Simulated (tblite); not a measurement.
A tight-binding relaxation on `N#C[C@@H]1CCO[SiH2]CC1`.

Computed with GFN2-xTB geometry optimisation, gas phase (tblite 0.8.0). Start geometry: from a force field or distance geometry. The input is one job of a driver script: a line of settings, then coordinates in Å.

Command:
```bash
OMP_NUM_THREADS=1 python probes_run.py task.json out
```

Input:
```
{"job": {"kind": "relax", "xc": "GFN2-xTB", "basis": "xTB"}, "charge": 0, "multiplicity": 1}
N      0.446900    -0.862800     2.737700
C      0.431300    -1.003200     1.570000
C      0.444000    -1.207600     0.124300
C      1.451800    -0.378200    -0.585000
C      1.459400     1.082000    -0.279900
O      0.585100     1.486300     0.696600
Si    -0.992000     1.555000     0.019000
C     -1.745100    -0.115500     0.423100
C     -0.958000    -1.098400    -0.429900
H      0.719800    -2.284100    -0.028900
H      1.346400    -0.507200    -1.677900
H      2.460600    -0.797500    -0.320400
H      2.485500     1.350600     0.052400
H      1.233600     1.665400    -1.210400
H     -0.847400     1.607300    -1.432500
H     -1.795000     2.652500     0.550800
H     -1.548900    -0.276700     1.509200
H     -2.834400    -0.154900     0.232900
H     -0.883800    -0.628100    -1.431700
H     -1.465000    -2.074200    -0.522600
```

Output:
```
step      E/eV     max force
  0    -738.70045    3.823
  1    -738.63961   12.828
  2    -739.05358    1.849
  3    -739.13700    0.987
  4    -739.19279    0.498
  5    -739.29782    1.705
  6    -739.36057    1.285
  7    -739.41257    0.539
  8    -739.44549    0.540
  9    -739.47624    0.805
... (101 lines left out)
111    -739.90234    0.032
112    -739.90248    0.028
113    -739.90260    0.021
114    -739.90268    0.021
115    -739.90274    0.019
116    -739.90280    0.023
117    -739.90286    0.025
118    -739.90291    0.020
119    -739.90294    0.011
120    -739.90295    0.009
```

«max force» is the largest atomic force in eV/Å.

Q: From which step on does the largest force stay under 0.1 eV/Å, and how much energy is left to gain from there?

A: From step 95 (0.054 eV/Å), 5.5 meV above the end.

Main results: energy lowered by 27.7 kcal/mol over 120 steps; largest atomic force 0.009 eV/Å at the end.

Q: Give the final coordinates.

A: 0.582 Å rms from the input after alignment:
```
atom  x, y, z in Å
N1     0.9232   -1.1852    2.6033
C2     0.7462   -1.2153    1.4741
C3     0.5104   -1.2802    0.0508
C4     1.3607   -0.2386   -0.7079
C5     1.5581    1.1063   -0.0104
O6     0.4284    1.9221    0.0484
Si7   -1.1222    1.6537   -0.3207
C8    -1.7180   -0.0164    0.3751
C9    -1.0047   -1.2247   -0.2287
H10    0.8542   -2.2740   -0.2720
H11    0.9086   -0.0625   -1.6860
H12    2.3576   -0.6587   -0.8651
H13    1.9111    0.9468    1.0163
H14    2.3315    1.6656   -0.5531
H15   -1.3434    1.6253   -1.7763
H16   -1.7421    2.7955    0.3282
H17   -1.5797   -0.0323    1.4586
H18   -2.7875   -0.1362    0.2000
H19   -1.1500   -1.2393   -1.3122
H20   -1.4474   -2.1415    0.1744
```

Q: How long does this job take on one thread, Arm Neoverse V1 (aarch64), no GPU, shared host with 32 logical CPUs at a one-minute load of 13?

A: About 1.0 s.
Labels such as C1 count atoms from 1, the log's own numbers from 0.
